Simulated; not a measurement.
One geometry of Ti(OiPr)2Cl2 (C₆H₁₄Cl₂O₂Ti), several levels of theory.

```yaml
crystal:
  periodic: [false, false, false]
  atoms:
    - {symbol: Ti, position_ang: [-1.309333, -0.000707, -0.923465]}
    - {symbol: O, position_ang: [-1.088822, 0.970508, 0.525916]}
    - {symbol: C, position_ang: [-0.971363, 1.051323, 1.941598]}
    - {symbol: C, position_ang: [-0.303423, -0.216576, 2.477044]}
    - {symbol: C, position_ang: [-2.359239, 1.296072, 2.532217]}
    - {symbol: H, position_ang: [-0.316723, 1.929911, 2.153159]}
    - {symbol: H, position_ang: [-0.933555, -1.103387, 2.254018]}
    - {symbol: H, position_ang: [-0.165783, -0.151060, 3.574809]}
    - {symbol: H, position_ang: [0.690823, -0.368197, 2.010410]}
    - {symbol: H, position_ang: [-2.802136, 2.222606, 2.116267]}
    - {symbol: H, position_ang: [-3.030365, 0.447900, 2.285274]}
    - {symbol: H, position_ang: [-2.302969, 1.397706, 3.634497]}
    - {symbol: O, position_ang: [0.132313, -0.969577, -1.198301]}
    - {symbol: C, position_ang: [1.505080, -1.049651, -1.563705]}
    - {symbol: C, position_ang: [2.231810, 0.221580, -1.120581]}
    - {symbol: C, position_ang: [1.594768, -1.301039, -3.068288]}
    - {symbol: H, position_ang: [1.926123, -1.925034, -1.014459]}
    - {symbol: H, position_ang: [1.808052, 1.105284, -1.642848]}
    - {symbol: H, position_ang: [3.311967, 0.156974, -1.360134]}
    - {symbol: H, position_ang: [2.126738, 0.377869, -0.027951]}
    - {symbol: H, position_ang: [1.055613, -2.229718, -3.341260]}
    - {symbol: H, position_ang: [1.135067, -0.456096, -3.621031]}
    - {symbol: H, position_ang: [2.651893, -1.402360, -3.385661]}
    - {symbol: Cl, position_ang: [-1.540409, 1.342085, -2.686958]}
    - {symbol: Cl, position_ang: [-3.046106, -1.346426, -0.550567]}
basis:
  gaussian: {orbitals: def2-TZVP, fitting: {mean_field: def2-universal-jkfit}, initial_orbitals: start.molden}
hamiltonian: {xc: r2scan, dispersion: d4}
scf: {omitted_lower_state_checks: [starts]}
output: {forces: true, orbitals: {seedname: orbitals}}
```

The file start.molden holds the orbitals of an earlier run on this structure, at another level or in another basis.

```sh
$ dft run in.yaml --threads 2 --pin off --events-out ev --progress --plain --max-ram 32768MiB --backend cuda --devices 0, --max-vram 18GiB
```

Shortened log:

```
Functional definition: r2SCAN
  name "r2SCAN"
  cite "Furness, Kaplan, Ning, Perdew & Sun, J. Phys. Chem. Lett. 11, 8208 (2020) doi:10.1021/acs.jpclett.0c02405"
  cite "Furness, Kaplan, Ning, Perdew & Sun, J. Phys. Chem. Lett. 11, 9248 (2020) doi:10.1021/acs.jpclett.0c03077"
  parent r2scan
  parameter k0 = 0.174
  parameter k1 = 0.065
  parameter a1 = 4.9479
  exchange = r2scan_x(k0 = k0, k1 = k1, a1 = a1)
  correlation = r2scan_c
these checks for a lower state are left out or cut short: starts
1376 factors; integrals over basis functions are off by at most 8.7e-1 eV
mean field evaluation 1: about -58709.4056 eV, gradient 1.1e1 eV
mean field evaluation 2: about -58709.5378 eV, gradient 1.8e-1 eV
mean field evaluation 4: about -58709.5443 eV, gradient 2.3e-4 eV
mean field -58709.54430230 eV, -2157.5359583513 hartree, gradient 1.7e-5 eV, S^2 0.000000; 0 other end points of the search recorded, 0 dependent functions left out
the calculation of the forces begins
reference -58709.54432203 eV, -2157.5359590762 hartree; 61, 61 occupied and 390, 390 virtual orbitals, 1376 factors
Total energy: -58709.76218622 eV, -2157.5439654375 hartree
Atom 0 at    -1.309333    -0.000707    -0.923465 Å, force    -0.037645    -0.000341    -0.027636 eV/Å
Atom 1 at    -1.088822     0.970508     0.525916 Å, force    -0.004523     0.014794     0.123983 eV/Å
Atom 2 at    -0.971363     1.051323     1.941598 Å, force     0.219924     0.275939     0.322618 eV/Å
Atom 3 at    -0.303423    -0.216576     2.477044 Å, force     0.085612    -0.255006     0.049608 eV/Å
Atom 4 at    -2.359239     1.296072     2.532217 Å, force    -0.278246     0.021834     0.050320 eV/Å
Atom 5 at    -0.316723     1.929911     2.153159 Å, force    -0.310594    -0.414573    -0.125671 eV/Å
Atom 6 at    -0.933555    -1.103387     2.254018 Å, force     0.288523     0.430470     0.112905 eV/Å
Atom 7 at    -0.165783    -0.151060     3.574809 Å, force    -0.081665    -0.004740    -0.511873 eV/Å
Atom 8 at     0.690823    -0.368197     2.010410 Å, force    -0.492570     0.091993     0.213010 eV/Å
Atom 9 at    -2.802136     2.222606     2.116267 Å, force     0.236827    -0.450164     0.192136 eV/Å
Atom 10 at    -3.030365     0.447900     2.285274 Å, force     0.329962     0.389657     0.136074 eV/Å
Atom 11 at    -2.302969     1.397706     3.634497 Å, force     0.005931    -0.059752    -0.512801 eV/Å
Atom 12 at     0.132313    -0.969577    -1.198301 Å, force     0.114143    -0.014144    -0.045722 eV/Å
Atom 13 at     1.505080    -1.049651    -1.563705 Å, force     0.379098    -0.274752     0.099593 eV/Å
Atom 14 at     2.231810     0.221580    -1.120581 Å, force     0.073891     0.255391     0.062815 eV/Å
Atom 15 at     1.594768    -1.301039    -3.068288 Å, force    -0.046278    -0.023145    -0.278197 eV/Å
Atom 16 at     1.926123    -1.925034    -1.014459 Å, force    -0.223589     0.413157    -0.252165 eV/Å
Atom 17 at     1.808052     1.105284    -1.642848 Å, force     0.204535    -0.429455     0.235841 eV/Å
Atom 18 at     3.311967     0.156974    -1.360134 Å, force    -0.509198     0.004183     0.095263 eV/Å
Atom 19 at     2.126738     0.377869    -0.027951 Å, force     0.035044    -0.094407    -0.535616 eV/Å
Atom 20 at     1.055613    -2.229718    -3.341260 Å, force     0.259826     0.451414     0.156448 eV/Å
Atom 21 at     1.135067    -0.456096    -3.621031 Å, force     0.239655    -0.388018     0.266631 eV/Å
Atom 22 at     2.651893    -1.402360    -3.385661 Å, force    -0.480854     0.059781     0.177810 eV/Å
Atom 23 at    -1.540409     1.342085    -2.686958 Å, force    -0.031258    -0.015402     0.036097 eV/Å
Atom 24 at    -3.046106    -1.346426    -0.550567 Å, force     0.023449     0.015287    -0.041473 eV/Å
Dipole moment:     0.762496     0.000715     0.537894 e Å
Checks for a lower state left out: starts
```

Hardware: 2 threads of AMD EPYC 7R13 on a shared host and a share (18 GiB) of an NVIDIA H100 80GB HBM3. Wall time 4.8 s, peak host memory 0.9 GiB.

As the first input, with `gaussian: {orbitals: def2-SVP, initial_orbitals: start.molden}`, `hamiltonian: {xc: {name: LC-wPBE, parameters: {omega: 0.2/bohr}}}`, `output: {orbitals: {seedname: orbitals}}` (abridged; 4.6 s):

```
Functional definition: LC-wPBE
mean field -58671.76806097 eV, -2156.1477070880 hartree, gradient 1.8e-5 eV, S^2 0.000000
Total energy: -58671.76806104 eV, -2156.1477070903 hartree
Checks for a lower state left out: starts
```

The first input with `gaussian: {orbitals: def2-SVP, initial_orbitals: start.molden}`, `hamiltonian: {xc: {name: LC-wPBE, parameters: {omega: 0.15/bohr}}}`, `output: {orbitals: {seedname: orbitals}}` (abridged; 4.9 s):

```
Functional definition: LC-wPBE
mean field -58670.62075063 eV, -2156.1055442107 hartree, gradient 2.6e-5 eV, S^2 0.000000
Total energy: -58670.62075075 eV, -2156.1055442149 hartree
Checks for a lower state left out: starts
```

As the first input, with `gaussian: {orbitals: def2-SVP, initial_orbitals: start.molden}`, `hamiltonian: {xc: {name: LC-wPBE, parameters: {omega: 0.3/bohr}}}`, `output: {orbitals: {seedname: orbitals}}` (abridged; 4.5 s):

```
Functional definition: LC-wPBE
mean field -58673.99340707 eV, -2156.2294870488 hartree, gradient 1.5e-5 eV, S^2 0.000000
Total energy: -58673.99340710 eV, -2156.2294870498 hartree
Checks for a lower state left out: starts
```

First input, but with `hamiltonian: {xc: hse06, dispersion: d4}`, `output: {orbitals: {seedname: orbitals}}` (abridged; 5.5 s):

```
Functional definition: HSE06
mean field -58690.06337535 eV, -2156.8200474904 hartree, gradient 1.4e-5 eV, S^2 0.000000
Total energy: -58690.67667803 eV, -2156.8425859482 hartree
Checks for a lower state left out: starts
```

Geometry: PBE-D4/def2-SVP.

HSE06 is defined as in plane-wave codes, on full-range PBE exchange. Single mean-field runs in def2-TZVP are fitted with def2-universal-jkfit.
